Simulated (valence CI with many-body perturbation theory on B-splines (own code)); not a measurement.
**Forbidden lines of Pa LXXXVI**

Computed by valence CI with perturbative core correlation (CI+MBPT): four valence electrons over a frozen Dirac-Fock core [He], a basis of 11 s, 11 p, 10 d, 8 f, 5 g, 2 h functions for each j, with the one-electron correlation potential Σ1 (screened to all orders), the two-electron term Σ2, the three-electron term Σ3, Breit, model QED; selected single and double excitations, second order for the rest, scaled by the run's own slope (own B-spline code, finite nucleus).

The last digits are not significant, and no measured levels were compared; by estimate large intervals hold to a few tenths of a per cent, small ones and those within an open d or f shell to about a per cent. Among the levels kept, up to 960 cm⁻¹ of a level comes from second order outside the variational space, and about a tenth of that is noise between levels of different J, which matters for small intervals.

Lines 51 to 90 of 90 in falling wavelength, among levels below 25038 eV, chosen from the decays that carry over 1 % of a level's rate. Wavelengths and rates use the calculated energies. Electric multipoles are in the length gauge, E1 and E2 with the static RPA response of the core. Weak lines are less certain than strong ones. Lines between different terms over intervals too small for the method are left out, as are lines whose strength nearly cancels. The highest levels of a list are the least certain.

Levels are named by their leading jj configuration (3d3/2^4 stands for four electrons in 3d with j = 3/2), which in mixed levels can hold well under half, so a name can repeat and another be missing. Letters in brackets count levels of one name in rising energy.

| λ vac (nm) | Upper | Lower | Type | A (s⁻¹) | Branch % |
| --- | --- | --- | --- | --- | --- |
| 0.06676 | (2s^2 2p3/2 3p3/2) J=3 | (2s^2 2p1/2 2p3/2) J=1 | E2 | 4.02e+12 | 11.7 |
| 0.06676 | (2s^2 2p3/2 3p3/2) J=1 | (2s^2 2p1/2 2p3/2) J=1 | E2 | 6.70e+11 | 1.9 |
| 0.06668 | (2s^2 2p3/2 3p3/2) J=2 | (2s^2 2p1/2 2p3/2) J=2 | E2 | 4.65e+12 | 13.1 |
| 0.06662 | (2s^2 2p3/2 3p3/2) J=2 | (2s^2 2p1/2 2p3/2) J=1 | E2 | 2.02e+12 | 5.7 |
| 0.06654 | (2s^2 2p3/2 3p3/2) J=0 | (2s^2 2p1/2 2p3/2) J=2 | E2 | 6.52e+12 | 14.7 |
| 0.06582 | (2s 2p1/2 2p3/2 3d5/2) J=5 | (2s 2p1/2^2 2p3/2) J=2 | E3 | 8.68e+10 | 10.4 |
| 0.06566 | (2s 2p1/2 2p3/2 3p3/2) J=4 | (2s^2 2p1/2 2p3/2) J=2 | M2 | 3.16e+11 | 1.6 |
| 0.06549 | (2s^2 2p3/2 3d5/2) J=4 | (2s^2 2p1/2 2p3/2) J=2 | M2 | 1.27e+11 | 3.0 |
| 0.06544 | (2s^2 2p3/2 3d5/2) J=4 | (2s^2 2p1/2 2p3/2) J=1 | E3 | 5.94e+10 | 1.4 |
| 0.06534 | (2p1/2^2 2p3/2 3d3/2) J=2 | (2s 2p1/2^2 2p3/2) J=1 | E2 | 1.39e+13 | 2.5 |
| 0.06532 | (2s 2p1/2 2p3/2 3d3/2) J=3 [a] | (2s^2 2p1/2 2p3/2) J=1 | E2 | 2.04e+13 | 1.7 |
| 0.06530 | (2p1/2^2 2p3/2 3d3/2) J=3 | (2s 2p1/2^2 2p3/2) J=1 | E2 | 2.22e+13 | 7.8 |
| 0.06526 | (2s 2p1/2 2p3/2 3d3/2) J=4 | (2s^2 2p1/2 2p3/2) J=2 | E2 | 2.83e+13 | 17.5 |
| 0.06524 | (2s 2p1/2^2 3d3/2) J=2 | (2s^2 2p1/2^2) J=0 | E2 | 2.99e+13 | 4.4 |
| 0.06493 | (2p1/2^2 2p3/2 3d3/2) J=2 | (2s 2p1/2^2 2p3/2) J=2 | E2 | 2.85e+13 | 5.1 |
| 0.06493 | (2s 2p1/2 2p3/2 3d3/2) J=2 [c] | (2s^2 2p1/2 2p3/2) J=2 | E2 | 8.43e+12 | 1.3 |
| 0.06492 | (2s 2p1/2 2p3/2 3d3/2) J=3 [c] | (2s^2 2p1/2 2p3/2) J=2 | E2 | 1.28e+13 | 3.3 |
| 0.06490 | (2p1/2^2 2p3/2 3d3/2) J=3 | (2s 2p1/2^2 2p3/2) J=2 | E2 | 1.96e+13 | 6.8 |
| 0.06488 | (2p1/2^2 2p3/2 3d3/2) J=1 | (2s 2p1/2^2 2p3/2) J=2 | E2 | 3.88e+13 | 3.3 |
| 0.06487 | (2s 2p1/2 2p3/2 3d3/2) J=2 [c] | (2s^2 2p1/2 2p3/2) J=1 | E2 | 1.25e+13 | 1.9 |
| 0.06486 | (2s 2p1/2 2p3/2 3d3/2) J=3 [c] | (2s^2 2p1/2 2p3/2) J=1 | E2 | 4.66e+12 | 1.2 |
| 0.06485 | (2p1/2^2 2p3/2 3d3/2) J=0 | (2s 2p1/2^2 2p3/2) J=2 | E2 | 4.28e+13 | 25.8 |
| 0.06483 | (2s 2p1/2 2p3/2 3d3/2) J=1 [c] | (2s^2 2p1/2 2p3/2) J=1 | E2 | 2.37e+13 | 1.8 |
| 0.06454 | (2s 2p1/2 2p3/2 3d5/2) J=4 [a] | (2s^2 2p1/2 2p3/2) J=2 | E2 | 2.00e+12 | 2.3 |
| 0.06437 | (2p1/2^2 2p3/2 3d5/2) J=2 | (2s 2p1/2^2 2p3/2) J=1 | E2 | 2.82e+13 | 1.1 |
| 0.06427 | (2s 2p1/2 2p3/2 3d5/2) J=1 [a] | (2s^2 2p1/2 2p3/2) J=1 | E2 | 4.92e+13 | 1.4 |
| 0.06425 | (2s 2p1/2 2p3/2 3d5/2) J=2 [b] | (2s^2 2p1/2 2p3/2) J=2 | E2 | 4.79e+13 | 1.5 |
| 0.06425 | (2s 2p1/2^2 3d5/2) J=2 | (2s^2 2p1/2^2) J=0 | E2 | 5.45e+13 | 1.5 |
| 0.06419 | (2s 2p1/2 2p3/2 3d5/2) J=1 [b] | (2s^2 2p1/2 2p3/2) J=2 | E2 | 5.23e+13 | 1.5 |
| 0.06416 | (2s 2p1/2 2p3/2 3d5/2) J=0 | (2s^2 2p1/2 2p3/2) J=2 | E2 | 5.41e+13 | 1.4 |
| 0.06404 | (2p1/2^2 2p3/2 3d5/2) J=4 | (2s 2p1/2^2 2p3/2) J=2 | E2 | 4.43e+13 | 40.2 |
| 0.06399 | (2s 2p1/2 2p3/2 3d5/2) J=4 [c] | (2s^2 2p1/2 2p3/2) J=2 | E2 | 3.09e+13 | 2.3 |
| 0.06396 | (2s 2p1/2 2p3/2 3d5/2) J=3 [c] | (2s^2 2p1/2 2p3/2) J=1 | E2 | 2.74e+13 | 2.6 |
| 0.06209 | (2s 2p1/2^2 4f7/2) J=3 | (2s 2p1/2^2 2p3/2) J=1 | E2 | 2.06e+13 | 2.6 |
| 0.06173 | (2s 2p1/2^2 4f7/2) J=4 | (2s 2p1/2^2 2p3/2) J=2 | E2 | 2.15e+13 | 2.7 |
| 0.06167 | (2s^2 2p1/2 4f7/2) J=4 | (2s^2 2p1/2 2p3/2) J=2 | E2 | 2.17e+13 | 2.7 |
| 0.06162 | (2s^2 2p1/2 4f7/2) J=3 | (2s^2 2p1/2 2p3/2) J=1 | E2 | 1.87e+13 | 2.3 |
| 0.05237 | (2s^2 2p1/2 4p3/2) J=2 | (2s^2 2p1/2^2) J=0 | E2 | 2.30e+12 | 1.7 |
| 0.05199 | (2s^2 2p1/2 4f5/2) J=2 | (2s^2 2p1/2^2) J=0 | E2 | 2.16e+13 | 2.5 |
| 0.05142 | (2s 2p1/2^2 4d3/2) J=2 | (2s^2 2p1/2^2) J=0 | E2 | 6.25e+12 | 1.1 |

The calculation behind this took 95 s of wall time on one thread of Arm Neoverse V1. The host was shared with other jobs, which can slow a run.
